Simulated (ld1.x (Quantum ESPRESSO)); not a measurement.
# Bk ultrasoft: all-electron and pseudo phase curves

- Element: Bk (Z = 97)
- Generator: ld1.x (Quantum ESPRESSO) 7.5
- Type: ultrasoft
- Functional: PBEsol
- Relativity: fully relativistic
- Frozen core: [Xe] 4f14 5d10
- Valence charge: 19
- Reference configuration: 5f9 6s2 6p6 6d0 7s0 7p0 (charge +2)
- Partial waves: 6s (bound): rcut 1.70, rcutus 1.85 bohr; 7s (bound, empty): rcut 1.70, rcutus 1.85 bohr; 6p (bound): rcut 3.05, rcutus 3.50 bohr; 7p (bound, empty): rcut 3.05, rcutus 3.50 bohr; 6d (bound, empty): rcut 3.35, rcutus 3.90 bohr; 6d channel at 4.25 Ry: rcut 3.35, rcutus 3.90 bohr; 5f (bound): rcut 1.15, rcutus 1.55 bohr; 5f channel at 3.5 Ry: rcut 1.15, rcutus 1.55 bohr
- Local potential: all-electron potential smoothed inside 3.65 bohr (lloc = -1)
- Core correction: a·sin(br)/r model core inside 0.85 bohr
- Augmentation charge: PSQ, radius 1.15 bohr

Open shells are filled in proportion to 2j + 1 (rel_dist='average').

The phase is arctan(r·u′/u) with u = r·R(r), unwrapped; energies in Ry, scanned from -7 to 5 Ry. A pole is an energy at which the radial function vanishes at the test radius. The pseudo phase is shifted by a multiple of π to meet the all-electron one at the reference energy, and phase errors are pseudo minus all-electron; the curves can meet again beyond the range given. Levels narrower than the energy grid can be missing from the lists of poles.

**Question.** For each channel, where are the poles, and over which energies does the pseudopotential scatter like the atom?

**Answer.**

```json
{"channel": "s", "radius (bohr)": "4.24", "reference energy (Ry)": "-1.11", "poles, all-electron": "-0.69, 2.63", "poles, pseudo": "-0.69, 3.11", "unbroken range about the reference energy with phases within 0.05 rad": "below 0.3", "phase error 1 Ry above the reference energy (rad)": "+0.010"}
{"channel": "p1/2", "radius (bohr)": "4.24", "reference energy (Ry)": "-0.80", "poles, all-electron": "-0.11, 3.37", "poles, pseudo": "-0.07", "unbroken range about the reference energy with phases within 0.05 rad": "below 0.7", "phase error 1 Ry above the reference energy (rad)": "+0.017"}
{"channel": "p3/2", "radius (bohr)": "4.24", "reference energy (Ry)": "-0.69", "poles, all-electron": "-2.56, 0.33, 4.07", "poles, pseudo": "-2.56, 0.37", "unbroken range about the reference energy with phases within 0.05 rad": "below 1.2", "phase error 1 Ry above the reference energy (rad)": "+0.008"}
{"channel": "d3/2", "radius (bohr)": "4.24", "reference energy (Ry)": "-1.00", "poles, all-electron": "-0.85, 1.61", "poles, pseudo": "-0.85, 1.70", "unbroken range about the reference energy with phases within 0.05 rad": "below 0.0", "phase error 1 Ry above the reference energy (rad)": "+0.036"}
{"channel": "d5/2", "radius (bohr)": "4.24", "reference energy (Ry)": "-0.94", "poles, all-electron": "-0.77, 1.74", "poles, pseudo": "-0.76, 1.97", "unbroken range about the reference energy with phases within 0.05 rad": "below -0.2", "phase error 1 Ry above the reference energy (rad)": "+0.170"}
{"channel": "f5/2", "radius (bohr)": "4.24", "reference energy (Ry)": "-1.34", "poles, all-electron": "-1.34, 0.88, 3.89", "poles, pseudo": "-1.34, 1.13, 3.90", "unbroken range about the reference energy with phases within 0.05 rad": "below -0.5", "phase error 1 Ry above the reference energy (rad)": "+0.089"}
{"channel": "f7/2", "radius (bohr)": "4.24", "reference energy (Ry)": "-1.24", "poles, all-electron": "-1.22, 0.92, 3.94", "poles, pseudo": "-1.22, 1.14, 3.96", "unbroken range about the reference energy with phases within 0.05 rad": "below -0.4", "phase error 1 Ry above the reference energy (rad)": "+0.143"}
```

Phases in the d3/2 channel:

```tsv
E (Ry)	all-electron	pseudo
-7.00	1.476	1.476
-6.48	1.472	1.472
-5.96	1.467	1.467
-5.44	1.461	1.461
-4.92	1.455	1.454
-4.40	1.446	1.446
-3.88	1.436	1.436
-3.36	1.423	1.423
-2.84	1.404	1.404
-2.32	1.376	1.376
-1.80	1.322	1.322
-1.28	1.093	1.093
-0.76	-1.658	-1.658
-0.24	-1.953	-1.945
0.28	-3.435	-3.285
0.80	-4.498	-4.470
1.32	-4.663	-4.649
1.84	-4.744	-4.732
2.36	-4.821	-4.806
2.88	-4.965	-4.938
3.40	-6.059	-5.892
3.92	-7.583	-7.581
4.44	-7.745	-7.745
4.96	-7.807	-7.805
```

Timing: the calculation behind this took 3.8 s of wall time on one thread (processor not recorded).
